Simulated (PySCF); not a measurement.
Finite-field polarisability of At (astatine, neutral)

[Xe] 4f14 5d10 6s2 6p5, 2P determinant. Computed with PySCF 2.14 in aug-cc-pVTZ-PP with one added diffuse shell each of d, f type with ECP60MDF (6s5p5d3f, 67 functions), with a scalar-relativistic core potential. Frozen: 5s2 5p6 5d10. Energy changes in a uniform field (μhartree):

```tsv
axis	F (au)	HF	MP2	CCSD	CCSD(T)
x	0.0024	-99.852	-103.091	-103.172	-103.713
x	0.0048	-399.568	-412.549	-412.874	-415.046
y	0.0022	-97.090	-100.356	-100.201	-100.897
y	0.0044	-388.587	-401.679	-401.055	-403.849
```

By symmetry the remaining axis equals y.

**Question.** Derive α along x at CCSD(T) from the two fields.

**Answer.** With ΔE = −αF²/2 − γF⁴/24, α = −(16 ΔE(F) − ΔE(2F))/(6F²) = 36.01 bohr³.

**Question.** And the mean polarisability at each level?

**Answer.** The components xx, yy, zz at CCSD(T) are 36.01, 41.68, 41.68, the third axis being equal by symmetry to one of the two computed. Means: HF 38.30, MP2 39.57, CCSD 39.54, CCSD(T) 39.79 bohr³. Reference: 42 ± 4 bohr³ (recommended; Schwerdtfeger and Nagle, table of static dipole polarizabilities (2023 update)).

Spin-orbit coupling, absent here, splits the open shell strongly.
